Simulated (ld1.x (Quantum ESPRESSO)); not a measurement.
Building the RRKJ potential for Cd (PBE, scalar-relativistic).

| Item | Value |
| --- | --- |
| Element | cadmium |
| Generator | ld1.x (Quantum ESPRESSO) 7.5 |
| Type | norm-conserving RRKJ (Kleinman–Bylander form) |
| Functional | PBE |
| Relativity | scalar-relativistic |
| Frozen core | [Ar] 3d10 |
| Valence charge | 20 |
| Reference configuration | 4s2 4p6 4d10 5s2 5p0 |
| Partial waves | 4p (bound): rc 1.30 bohr; 4d (bound): rc 1.65 bohr; 4s (bound): rc 1.35 bohr |
| Local potential | the s channel |
| Core correction | full core density, not smoothed (it rises at the typed radius of 1.25 bohr, so ld1.x skipped the fit) |

Occupied shells without a wave of their own: 5s. They enter only through the test configuration that unscreens the potential, and ld1.x also counts them in the model core charge.

All-electron outer shells of the reference configuration (PBE, scalar-relativistic, ld1.x):

```tsv
shell	level (eV)	outermost node (bohr)	outermost maximum (bohr)
3p	-601.27	0.14	0.32
3d	-393.64	–	0.27
4s	-105.92	0.43	0.79
4p	-66.97	0.43	0.84
4d	-11.73	0.42	0.98
5s	-5.66	1.07	2.35
5p	-1.18	1.20	3.33
```

Estimate the cutoffs (Ry, on a coarse ladder) from which the occupation-weighted sum of valence levels, in a spherical-Bessel basis at the reference potential, stays within 10 and 1 mRy of its value at 400 Ry.

90 Ry and 140 Ry.

Does the potential have ghost states?

No extra level below or beside the all-electron valence levels (p, d, s, f tested).

Tests: 4s2 4p6 4d10 5s1 5p0; 4s2 4p6 4d10 5s0 5p0; 4s2 4p6 4d9 5s0 5p0; 4s2 4p6 4d10 5s1 5p1; 4s2 4p6 4d10 5s0 5p2; 4s2 4p6 4d10 5s0 5p1; 4s2 4p6 4d9 5s2 5p1. Which has the largest error in its energy relative to the reference configuration, and how large is it?

4s2 4p6 4d9 5s0 5p0, with -7067 meV (all-electron minus pseudo) on +64.41 eV.

ld1.x takes every shell without a wave as core, so the model core holds the 5s electrons as well and exchange and correlation see them twice. This cancels in the reference configuration, but the file is broken for other ones, and its errors say nothing about a proper core correction.

The calculation behind this needed 1.8 s (wall time) on one thread (processor not recorded).
